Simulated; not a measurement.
The numbers below are computed, except where a source is named.
Problem. At75+, 10 electrons, occupied as [Ne]. Level of theory: scalar-relativistic Kohn-Sham, PBEsol, spin-polarised, spherical densities, finite nucleus; Fermi nuclear charge, rms radius 5.5391 fm (a radial shooting solver on a logarithmic mesh with Libxc functionals). Some entries of the table are withheld. Estimate them.

orbital  occ.  eigenvalue (eV)  <1/r> (bohr^-1)  r(max) (bohr)
1s          2        -103185.6            107.2       0.009301
2s          2        -24312.73              (1)        0.05394
2p          6              (2)            22.19            (3)

Solution. 
(1) 2s <1/r> (bohr^-1): 25.59
(2) 2p eigenvalue (eV): -21772.38
(3) 2p r(max) (bohr): 0.04507

Timing: the run behind this took 0.08 s (wall time) on one thread (processor not recorded).
